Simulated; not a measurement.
Isolated molecules relaxed with PBE0-D4/def2-TZVP; ΔE leaves out vibrations. CCSD(T)/CBS is the MP2 limit (def2-TZVPP, def2-QZVPP) plus CCSD(T) − MP2 in def2-TZVPP, frozen cores. This one scheme is used for every species. DFT in def2-TZVPP. def2 core potentials past Kr. For Cd outer-core shells are correlated without core-valence functions, which leaves a few kJ/mol of doubt a bond. Each species was taken in one conformer, which may not be the lowest.

Consider the ligand exchange at a Cd–O bond: `C[O][Cd][F]` + NH₃ → `[NH2][Cd][F]` + CH₃OH.

| level | ΔE (kcal/mol) |
| --- | --- |
| B2PLYP | 0.5 |
| CCSD/CBS(def2) | 0.1 |

What does CCSD(T)/CBS give? (Best estimate.)

The calculation gave: +0.1 kcal/mol. The listed levels differ from it by 0.4, 0.0 kcal/mol.

What do rigid-rotor, harmonic-oscillator terms from PBE0-D4/def2-TZVP frequencies (298.15 K, 1 bar) make of the CCSD(T)/CBS value? (Estimate.)

The program gave: ΔZPE = +0.5 kcal/mol, ΔH = +0.1 kcal/mol, ΔS = 9 J/(mol·K), ΔG = -0.5 kcal/mol.

Largest T1 diagnostic among the species: 0.018.

From BLYP to BHLYP (50 % exact exchange), in def2-TZVPP and without D4, ΔE moves by −0.7 kcal/mol. At CCSD(T), def2-SVP lies +1.6 kcal/mol from the extrapolated value and def2-TZVPP −0.0 kcal/mol. Leaving LDA and LC-ωPBE aside and taking each functional with its dispersion term where it has one, the values, not all of them listed here, spread over 2.4 kcal/mol, from PBE-QIDH to B97M-V. LDA lies −1.3 kcal/mol from PBE without D4.

CCSD(T)/CBS has its own doubt, a few kJ/mol and more with outer-core shells, so smaller differences from it don't rank the levels.

Wall times of runs on species here (4 to 7 atoms): PBE0-D4/def2-TZVPP single point (4 runs), 0.46 to 7 s each on 2 to 4 threads; LC-wPBE/def2-TZVPP single point (2 runs), 0.75 to 9.6 s each on 2 to 4 threads; MP2/def2-QZVPP single point (2 runs), 6 to 24 s each on 2 to 4 threads; CCSD(T)/def2-QZVPP single point (2 runs), 10 to 87 s each on 2 threads. The processor was AMD EPYC 7R13 (where recorded). Some hosts were shared with other jobs. The program was a development build.
